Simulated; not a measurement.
Calculated with an electronic-structure code (gas phase, PBE0-D4/def2-TZVP geometries, no zero-point term in ΔE). CCSD(T)/CBS is the MP2 limit (def2-TZVPP, def2-QZVPP) plus CCSD(T) − MP2 in def2-TZVPP, frozen cores. This one scheme is used for every species. Functionals use def2-TZVPP. For Se outer-core shells are correlated without core-valence functions, which leaves a few kJ/mol of doubt a bond. Scalar relativity is left out up to krypton. One conformer a species, not always the lowest. Close contacts that the SMILES don't draw, and that count in the energies: Se···B 2.25 Å in `B[SiH](F)[SeH]`.

Reaction (formal exchange of groups at the Si–N bond): `N[SiH](F)[SeH]` + BH₃ → `B[SiH](F)[SeH]` + NH₃

`N[SiH](F)[SeH]`:

Cartesian coordinates in Å:
```
N -0.326 -0.724 -0.906
Si 0.612 0.294 0.072
F 0.704 1.682 -0.712
Se -0.349 0.458 2.112
H -0.773 -1.544 -0.534
H -0.206 -0.760 -1.905
H 2.017 -0.090 0.341
H -1.680 0.685 1.532
```

BH₃:

Cartesian coordinates in Å:
```
B 0.000 0.000 0.000
H 0.242 -0.506 -1.053
H 0.871 0.157 0.801
H -1.113 0.350 0.252
```

`B[SiH](F)[SeH]`:

```xyz
8

B     0.951   -0.532   -0.365
Si   -0.190    1.010   -0.168
F    -1.550    1.253   -0.969
Se   -0.472   -0.827    1.350
H     2.012   -0.409    0.178
H     0.764   -1.381   -1.181
H     0.055    2.226    0.639
H    -1.570   -1.339    0.517
```

NH₃:

```xyz
4

N    -0.115    0.246   -0.076
H    -0.818   -0.435    0.186
H     0.428   -0.162   -0.827
H     0.506    0.351    0.717
```

(1) Is it downhill or uphill in electronic energy at CCSD(T)/CBS, and by how much? (An estimate is asked.)

(2) What do these levels give: PBE-D4, PBE0-D4, ωB97M-V, B2PLYP, PBE0, MP2/def2-TZVPP, SCS-MP2/def2-TZVPP, CCSD(T)/def2-TZVPP, HF/def2-QZVPP, MP2/def2-QZVPP, SCS-MP2/def2-QZVPP, CCSD/CBS(def2)? (An estimate is asked.)

Largest T1 diagnostic among the species: 0.011.

## Answers

(1) The calculation gave: Uphill: ΔE = +16.6 kcal/mol.

(2) The program gave: PBE-D4 5.8, PBE0-D4 10.5, ωB97M-V 16.3, B2PLYP 17.3, PBE0 10.6, MP2/def2-TZVPP 16.3, SCS-MP2/def2-TZVPP 19.2, CCSD(T)/def2-TZVPP 15.9, HF/def2-QZVPP 33.4, MP2/def2-QZVPP 16.8, SCS-MP2/def2-QZVPP 19.7, CCSD/CBS(def2) 19.2 kcal/mol.

From PBE to PBE0 (25 % exact exchange), in def2-TZVPP and without D4, ΔE moves by +4.6 kcal/mol. In def2-TZVPP, CCSD(T) changes the Hartree–Fock value by −17.0 kcal/mol (the triples alone add −2.6 kcal/mol) and MP2 changes it by −16.7 kcal/mol.

Wall-clock times of runs on species here (4 to 8 atoms): B97M-V/def2-TZVPP single point (3 runs), 1.1 to 7.5 s each; PBE-D4/def2-TZVPP single point (4 runs), 0.65 to 2.3 s each; wB97M-V/def2-TZVPP single point (4 runs), 1.5 to 11 s each; PBE0-D4/def2-TZVP vibrational analysis (3 runs), 3.5 to 99 s each; PBE0-D4/def2-TZVP relaxation (4 runs), 2 to 40 s each; CCSD(T)/def2-TZVPP single point (4 runs), 0.85 to 99 s each. They ran on 2 to 4 threads of AMD EPYC 7R13 or Arm Neoverse V1 (where recorded). Some hosts were shared with other jobs. The program was a development build.
